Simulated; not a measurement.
The gradient vanishes at this geometry of BH3N (charge +1), reached from a start meant as [BH3N]+ (point group C2v).

```xyz
5

B     -0.2112     0.0244     0.0070
N      1.0083    -0.1188    -0.0338
H      2.0163    -0.2371    -0.0674
H     -1.3493     0.6354     0.1030
H     -1.4641    -0.3040    -0.0089
```
Charge +1, spin multiplicity 1.

Problem. Is this stationary point a minimum or a saddle point for PBE/def2-TZVP, restricted? Give the evidence from the Hessian.

Solution. Minimum. Harmonic wavenumbers (cm⁻¹): 248, 354, 581, 752, 1453, 1840, 2068, 2519, 3606. Another start of this set ends 2.93 eV lower at this level (the intended structure, bonds B1–N2, B1–H3, N2–H4, N2–H5; C2v).
